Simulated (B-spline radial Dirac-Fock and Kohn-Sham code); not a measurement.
## Radiative decay of the L1 hole in Es

System: the free einsteinium atom in the configuration 1s2 2s2 2p6 3s2 3p6 3d10 4s2 4p6 4d10 4f14 5s2 5p6 5d10 5f11 6s2 6p6 7s1 7p1 (not the ground configuration).

Model: one-electron (LDA, Dirac) transition rates at Dirac-Fock energies. Program: a radial B-spline solver.

```csv
line,multipole,energy (eV),rate (s⁻¹),share (%)
L1-L3,E1,6409.4,4.53e+14,8.30
L1-M2,E1,20225.5,1.97e+15,36.1
L1-M3,E1,21522.9,1.39e+15,25.5
L1-M4,E2,22173.1,1.07e+14,1.95
L1-M5,E2,22421.5,1.58e+14,2.89
L1-N2,E1,25098.7,5.43e+14,9.95
L1-N3,E1,25452.2,4.60e+14,8.43
L1-N4,E2,25759.0,1.90e+13,0.348
L1-N5,E2,25822.1,3.07e+13,0.563
L1-O2,E1,26434.7,1.43e+14,2.62
L1-O3,E1,26523.7,1.24e+14,2.27
L1-O4,E2,26644.7,3.82e+12,0.0701
L1-O5,E2,26658.1,6.24e+12,0.114
L1-P2,E1,26756.7,2.44e+13,0.447
L1-P3,E1,26771.0,1.85e+13,0.339
```

The listed lines hold 100.0 % of the radiative rate. The radiative width is 3.59 eV in the length form and 3.63 eV in the velocity form; the two differ because the transition energies are not eigenvalue differences of the potential that gave the orbitals.

Values without a named source are computed, but for edge energies of neutral atoms, which are taken from tables.
